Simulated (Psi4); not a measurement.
AlCl (SMILES [Al][Cl]), singlet, at a GFN2-xTB geometry (such geometries of metal compounds can be far from the true shape).

Here is a job for Psi4.
```
memory 2 GB

molecule {
0 1
  Al   -0.00000000   -0.00000000   -1.15413952
  Cl    0.00000000    0.00000000    0.88257728
}

set basis def2-svp

energy('blyp')
print_variables()
```

**Question.** What does this run give for the total energy, dipole moment, nuclear repulsion energy?

**Answer.** 
| Item | Value |
|---|---|
| total energy | -702.455437 Ha |
| dipole moment | 0.43 D |
| nuclear repulsion energy | 57.4199 Eh |
